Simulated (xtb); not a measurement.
C2H7OSi, charge +1, singlet, from a rough starting geometry (a state made from the parent by changing its charge); GFN2-xTB run with xtb.

Input for xtb:
```
$ xtb mol.xyz --gfn 2 --chrg 1 --opt vtight --json

# file mol.xyz
11

C      1.79018383    -0.47172974     0.08350098
Si     0.03238405     0.31526233    -0.15251343
C     -1.64653156    -0.45025174     0.11565602
O      0.23084233     1.81433883    -0.43464679
H      2.18797653    -0.22702033     1.06452771
H      1.64610160    -1.54796568     0.01682203
H      2.43605156    -0.09604650    -0.67224650
H     -2.27768364    -0.27381443    -0.77252811
H     -2.17496126    -0.00352754     1.00145234
H     -1.59268678    -1.50506173     0.26180580
H     -0.38494507     2.55067832    -0.57857340
```

It wrote (shortened):

```
   ID    Z sym.   atoms
    1    6 C      1, 3
    2   14 Si     2
    3    8 O      4
    4    1 H      5-11

           -------------------------------------------------
          |                Calculation Setup                |
           -------------------------------------------------

           -------------------------------------------------
          |                 G F N 2 - x T B                 |
           -------------------------------------------------

          ...................................................
          :                      SETUP                      :
          :.................................................:
          :  # basis functions                  29          :
          :  # atomic orbitals                  28          :
          :  # shells                           16          :
          :  # electrons                        24          :
          :  max. iterations                   250          :
          :  Hamiltonian                  GFN2-xTB          :
          :  restarted?                      false          :
          :  GBSA solvation                  false          :
          :  PC potential                    false          :
          :  electronic temp.          300.0000000     K    :
          :  accuracy                    1.0000000          :
          :  -> integral cutoff          0.2500000E+02      :
          :  -> integral neglect         0.1000000E-07      :
          :  -> SCF convergence          0.1000000E-05 Eh   :
          :  -> wf. convergence          0.1000000E-03 e    :
          :  Broyden damping             0.4000000          :
          :  net charge                          1          :
          :  unpaired electrons                  0          :
          ...................................................

 iter      E             dE          RMSdq      gap      omega  full diag
   1    -13.3442863 -0.133443E+02  0.724E+00    5.66       0.0  T
   2    -13.4085018 -0.642155E-01  0.746E+00    4.17       1.0  T
   3    -13.4200556 -0.115538E-01  0.577E+00    4.41       1.0  T
   4    -13.4078179  0.122377E-01  0.247E+00    3.98       1.0  T
   5    -13.4240189 -0.162009E-01  0.757E-01    4.56       1.0  T
   6    -13.4236139  0.404954E-03  0.316E-01    4.66       1.0  T
   7    -13.4242626 -0.648693E-03  0.132E-01    4.60       1.0  T
   8    -13.4243355 -0.729358E-04  0.500E-02    4.55       1.0  T
   9    -13.4243435 -0.792350E-05  0.246E-02    4.57       1.2  T
  10    -13.4243442 -0.791634E-06  0.127E-02    4.56       2.4  T
  11    -13.4243456 -0.132528E-05  0.315E-03    4.56       9.6  T
  12    -13.4243456 -0.114657E-07  0.400E-04    4.56      75.3  T
  13    -13.4243456  0.265068E-10  0.183E-04    4.56     165.2  T

   *** convergence criteria satisfied after 13 iterations ***

         :::::::::::::::::::::::::::::::::::::::::::::::::::::
         ::                     SUMMARY                     ::
         :::::::::::::::::::::::::::::::::::::::::::::::::::::
         :: total energy             -13.252905035116 Eh    ::
         :: gradient norm              0.089651455587 Eh/a0 ::
         :: HOMO-LUMO gap              4.559543436158 eV    ::
         ::.................................................::
         :: SCC energy               -13.424337200778 Eh    ::
         :: -> isotropic ES            0.116244558241 Eh    ::
         :: -> anisotropic ES         -0.012048445748 Eh    ::
         :: -> anisotropic XC         -0.002054634765 Eh    ::
         :: -> dispersion             -0.004383813670 Eh    ::
         :: repulsion energy           0.171432165661 Eh    ::
         :: add. restraining           0.000000000000 Eh    ::
         :: total charge               1.000000000000 e     ::
         :::::::::::::::::::::::::::::::::::::::::::::::::::::

      -----------------------------------------------------------
     |                   =====================                   |
     |                        A N C O P T                        |
     |                   =====================                   |
     |               Approximate Normal Coordinate               |
     |                Rational Function Optimizer                |
      -----------------------------------------------------------
      -----------------------------------------------------------
     |                   =====================                   |
     |                        A N C O P T                        |
     |                   =====================                   |
     |               Approximate Normal Coordinate               |
     |                Rational Function Optimizer                |
      -----------------------------------------------------------

          ...................................................
          :                      SETUP                      :
          :.................................................:
          :   optimization level         verytight          :
          :   max. optcycles                   220          :
          :   ANC micro-cycles                  20          :
          :   degrees of freedom                27          :
          :.................................................:
          :   RF solver                   davidson          :
          :   write xtbopt.log                true          :
          :   linear?                        false          :
          :   energy convergence         0.1000000E-06 Eh   :
          :   grad. convergence          0.2000000E-03 Eh/α :
          :   maxmium RF displ.          1.0000000          :
          :   Hlow (freq-cutoff)         0.1000000E-01      :
          :   Hmax (freq-cutoff)         5.0000000          :
          :   S6 in model hess.         20.0000000          :
          ...................................................

generating ANC from exact Hessian ...
Using Lindh-Hessian (1995)
[...]
 * total energy  :   -13.2594956 Eh     change       -0.8914272E-06 Eh
 * total energy  :   -13.2594961 Eh     change       -0.5405549E-06 Eh
 * total energy  :   -13.2594968 Eh     change       -0.6557784E-06 Eh
 * total energy  :   -13.2594977 Eh     change       -0.9205330E-06 Eh
 * total energy  :   -13.2594987 Eh     change       -0.1013870E-05 Eh
 * total energy  :   -13.2594995 Eh     change       -0.8524409E-06 Eh
 * total energy  :   -13.2595003 Eh     change       -0.7973358E-06 Eh
 * total energy  :   -13.2595013 Eh     change       -0.9965226E-06 Eh
 * total energy  :   -13.2595028 Eh     change       -0.1430970E-05 Eh
 * total energy  :   -13.2595042 Eh     change       -0.1414139E-05 Eh
 * total energy  :   -13.2595050 Eh     change       -0.8093444E-06 Eh
 * total energy  :   -13.2595053 Eh     change       -0.2591860E-06 Eh
 * total energy  :   -13.2595054 Eh     change       -0.9916694E-07 Eh
   *** GEOMETRY OPTIMIZATION CONVERGED AFTER 39 ITERATIONS ***
[...]
         :::::::::::::::::::::::::::::::::::::::::::::::::::::
         :: total energy             -13.259505356207 Eh    ::
         :: gradient norm              0.000141147587 Eh/a0 ::
         :: HOMO-LUMO gap              4.760290511577 eV    ::
         ::.................................................::
         :: SCC energy               -13.426529329477 Eh    ::
         :: -> isotropic ES            0.117211444958 Eh    ::
         :: -> anisotropic ES         -0.012998632723 Eh    ::
         :: -> anisotropic XC         -0.002542057143 Eh    ::
         :: -> dispersion             -0.004373236788 Eh    ::
         :: repulsion energy           0.167023973270 Eh    ::
         :: add. restraining           0.000000000000 Eh    ::
         :: total charge               1.000000000000 e     ::
         :::::::::::::::::::::::::::::::::::::::::::::::::::::

           -------------------------------------------------
          |                Property Printout                |
           -------------------------------------------------

    * Orbital Energies and Occupations

         #    Occupation            Energy/Eh            Energy/eV
      -------------------------------------------------------------
         1        2.0000           -0.9806282             -26.6843
         2        2.0000           -0.8530355             -23.2123
         3        2.0000           -0.7762792             -21.1236
         4        2.0000           -0.7614217             -20.7193
         5        2.0000           -0.7214563             -19.6318
         6        2.0000           -0.6952320             -18.9182
         7        2.0000           -0.6799726             -18.5030
         8        2.0000           -0.6541919             -17.8015
         9        2.0000           -0.6515445             -17.7294
        10        2.0000           -0.6492461             -17.6669
        11        2.0000           -0.6469706             -17.6050
        12        2.0000           -0.6164273             -16.7738 (HOMO)
        13                         -0.4414898             -12.0135 (LUMO)
        14                         -0.3674718              -9.9994
        15                         -0.3408630              -9.2754
        16                         -0.2580556              -7.0221
        17                         -0.2272560              -6.1839
        18                         -0.1753240              -4.7708
        19                         -0.0550195              -1.4972
        20                          0.0142182               0.3869
        21                          0.0286307               0.7791
        22                          0.0423948               1.1536
        23                          0.0455627               1.2398
       ...                                ...                  ...
        28                          0.7131236              19.4051
      -------------------------------------------------------------
                  HL-Gap            0.1749375 Eh            4.7603 eV
             Fermi-level           -0.5289585 Eh          -14.3937 eV

     #   Z          covCN         q      C6AA      α(0)
     1   6 C        3.652    -0.203    24.874     7.162
     2  14 Si       2.528     0.628   169.959    28.580
     3   6 C        3.651    -0.211    25.052     7.188
     4   8 O        1.576    -0.350    19.946     6.026
     5   1 H        0.925     0.121     1.606     1.982
     6   1 H        0.925     0.121     1.607     1.982
     7   1 H        0.924     0.144     1.436     1.874
     8   1 H        0.924     0.127     1.554     1.950
     9   1 H        0.924     0.127     1.554     1.950
    10   1 H        0.925     0.120     1.612     1.986
    11   1 H        0.806     0.375     0.533     1.147

 Mol. C6AA /au·bohr⁶  :       1234.232649
 Mol. C8AA /au·bohr⁸  :      43625.465394
 Mol. α(0) /au        :         61.826992

Wiberg/Mayer (AO) data.
largest (>0.10) Wiberg bond orders for each atom

 ---------------------------------------------------------------------------
     #   Z sym  total        # sym  WBO       # sym  WBO       # sym  WBO
 ---------------------------------------------------------------------------
     1   6 C    3.978 --     2 Si   1.024     6 H    0.947     5 H    0.947
                             7 H    0.931
     2  14 Si   3.755 --     4 O    1.462     1 C    1.024     3 C    1.022
     3   6 C    3.981 --     2 Si   1.022    10 H    0.954     8 H    0.936
                             9 H    0.936
     4   8 O    2.401 --     2 Si   1.462    11 H    0.825
     5   1 H    0.985 --     1 C    0.947
     6   1 H    0.985 --     1 C    0.947
     7   1 H    0.979 --     1 C    0.931
     8   1 H    0.984 --     3 C    0.936
     9   1 H    0.984 --     3 C    0.936
    10   1 H    0.986 --     3 C    0.954
    11   1 H    0.859 --     4 O    0.825
 ---------------------------------------------------------------------------

Topologies differ in total number of bonds
Writing topology from bond orders to xtbtopo.mol

molecular dipole:
                 x           y           z       tot (Debye)
 q only:       -0.235       0.488      -0.152
   full:       -0.382       0.489      -0.147       1.622
molecular quadrupole (traceless):
                xx          xy          yy          xz          yz          zz
 q only:        3.722      -2.709       1.603       0.498      -2.373      -5.325
  q+dip:        4.071      -3.523       1.923       0.719      -2.690      -5.994
   full:        2.004      -3.797       1.662       0.989      -1.743      -3.667

optimized geometry written to: xtbopt.xyz

           -------------------------------------------------
          | TOTAL ENERGY              -13.259505356207 Eh   |
          | GRADIENT NORM               0.000141147587 Eh/α |
          | HOMO-LUMO GAP               4.760290511577 eV   |
           -------------------------------------------------
```
